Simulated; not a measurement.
Harmonic frequencies (cm⁻¹) at PBE0-D4/def2-TZVP from the program: 153, 171, 267, 292, 429, 561, 775, 795, 862, 956, 2312, 3912.

Each molecule was computed in one conformer, which needn't be the lowest.

Task: Which molecule is it?
A. `O[SiH](Cl)Br`
B. `F[SiH]([SiH3])Cl`
C. `[SiH3][SiH2]Cl`
D. `F[SiH2]I`

Result: A.

Wall-clock times of runs on species here: PBE0-D4/def2-TZVP vibrational analysis (4 runs), 22 s to 2.4 min each. They ran on 2 threads (processor not recorded). Development build of the program.
